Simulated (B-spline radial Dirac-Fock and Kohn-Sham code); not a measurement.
Ionisation of each subshell: U

System: the U atom, configuration 1s2 2s2 2p6 3s2 3p6 3d10 4s2 4p6 4d10 4f14 5s2 5p6 5d10 5f3 6s2 6p6 6d3 (an excited configuration); nuclear rms radius 5.8571 fm (A = 238).

Model: ΔSCF Dirac-Fock with Breit, self-energy and vacuum polarisation, finite nucleus, configuration average. Program: a B-spline atomic structure program. The model has no electron correlation. Energies are counted from the vacuum level.

All terms are in eV, carry their sign (relaxation lowers the binding energy) and add up to the binding energy; ⟨r⟩ is the mean radius of the orbital in the initial state.

```csv
subshell,−ε (Koopmans),relaxation,Gaunt,retardation,QED,binding energy,⟨r⟩ (bohr)
K,116438.5,-107.20,-531.08,51.31,-256.11,115595.5,0.014
L1,21934.5,-65.34,-64.44,4.99,-42.35,21767.4,0.057
L2,21124.7,-71.15,-108.82,10.42,-3.29,20951.8,0.046
L3,17293.2,-65.09,-68.99,16.42,-5.50,17170.0,0.056
M1,5620.4,-38.17,-12.67,0.97,-9.96,5560.6,0.147
M2,5253.0,-39.77,-21.49,1.68,-1.07,5192.3,0.138
M3,4361.1,-36.42,-13.13,3.30,-1.47,4313.3,0.157
M4,3781.3,-40.13,-9.56,0.93,0.69,3733.3,0.135
M5,3601.8,-39.03,-6.68,1.01,0.25,3557.3,0.141
N1,1476.6,-19.10,-2.85,0.22,-2.64,1452.2,0.320
N2,1309.9,-19.25,-4.97,0.37,-0.22,1285.8,0.318
N3,1074.4,-17.48,-2.71,0.78,-0.34,1054.7,0.353
N4,807.6,-17.74,-1.51,0.12,0.20,788.6,0.351
N5,763.9,-17.22,-0.83,0.14,0.10,746.1,0.361
N6,412.2,-18.01,0.14,-0.10,0.18,394.4,0.351
N7,401.0,-17.73,0.45,-0.10,0.14,383.7,0.357
O1,341.1,-9.14,-0.59,0.03,-0.64,330.8,0.672
O2,274.0,-8.83,-1.01,0.06,-0.03,264.2,0.700
O3,218.6,-7.97,-0.48,0.16,-0.06,210.3,0.774
O4,116.8,-7.16,-0.14,0.00,0.05,109.6,0.869
O5,108.4,-6.90,-0.01,0.01,0.03,101.5,0.897
"O6,7",7.31,-3.89,0.11,-0.02,0.02,3.52,1.499
P1,56.30,-3.49,-0.11,0.00,-0.13,52.58,1.506
P2,35.03,-3.01,-0.16,0.01,-0.01,31.87,1.673
P3,25.37,-2.41,-0.06,0.02,-0.01,22.91,1.907
"P4,5",3.58,-0.65,0.00,0.00,0.00,2.93,3.760
```

For the deepest level, K (1s), the Breit terms make up -0.415 % of the binding energy, QED -0.222 % and orbital relaxation -0.093 %.

Values without a named source are computed, but for edge energies of neutral atoms, which are taken from tables.
